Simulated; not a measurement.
The numbers below are computed, except where a source is named.
Species: Sg94+. Configuration: [Ne] 3s2.

Level of theory: Dirac Kohn-Sham, PBE, spin-unpolarised, spherical densities, point nucleus (a radial shooting solver on a logarithmic mesh with Libxc functionals).

Energy parts (eV):
part                       energy
total                  -733965.79
kinetic                1103622.42
electron-nucleus      -1874048.69
Hartree                  43394.37
exchange-correlation     -6933.89

Orbitals (lengths in bohr, moments of r in powers of bohr):
orbital,occ.,eigenvalue (eV),<r^4>
1s1/2,2,-176556.9,8.640e-08
2s1/2,2,-42890.25,0.00001028
2p1/2,2,-41975.57,5.547e-06
2p3/2,4,-33764.73,0.00001378
3s1/2,2,-17328.24,0.0002919
3p1/2,0,-17013.82,0.0002321
3p3/2,0,-14717.61,0.0004195
4s1/2,0,-9195.181,0.003319

The highest occupied level is 3s1/2 at -17328.2 eV. For comparison, the ionisation energy in NIST's Atomic Spectra Database is 17300 eV (theoretical). In exact Kohn-Sham theory the highest level is minus the ionisation energy, but local and semilocal functionals leave it too shallow, through self-interaction and a potential that decays too fast; potentials with the right tail come closer. Summed over all electrons, <r^2> = 0.04672 bohr^2, which gives a Langevin (diamagnetic) susceptibility term of -0.037 x 10^-6 cm^3/mol.

The calculation behind this took 0.05 s of wall time on one thread (processor not recorded).
